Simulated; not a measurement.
The numbers below are computed, except where a source is named.
Coulomb parameter of the 5f shell of the berkelium ion Bk3+ in the model configuration [Rn] 5f6 6d2, as a second difference U = [E(n + 0.25) + E(n - 0.25) - 2 E(n)] / (0.25)^2 with all orbitals relaxed. "Bare": the charge of the atom changes with n. "Screened": the 6d shell takes up the change at fixed total charge, which measures U(5f,5f) + U(6d,6d) - 2 U(5f,6d). Level of theory: scalar-relativistic Kohn-Sham, r2SCAN, spin-unpolarised, spherical densities, finite nucleus; meta-GGA in the generalised Kohn-Sham scheme; Fermi nuclear charge, rms radius 5.82 fm (estimated from 0.836 A^(1/3) + 0.57 fm) (a radial shooting solver on a logarithmic mesh with Libxc functionals).

case                 configuration  E - E(n) (eV)
start                 [Rn] 5f6 6d2          0.000
bare +0.25         [Rn] 5f6.25 6d2         -9.681
bare -0.25         [Rn] 5f5.75 6d2         10.660
screened +0.25  [Rn] 5f6.25 6d1.75         -3.555
screened -0.25  [Rn] 5f5.75 6d2.25          3.742

U(bare) = 15.657 eV, U(screened by 6d) = 2.992 eV, against the Slater integral F0(5f,5f) = 22.610 eV with frozen orbitals.

Time and hardware: 5 timed runs behind this needed 0.16 s of wall time each, on one thread (processor not recorded).
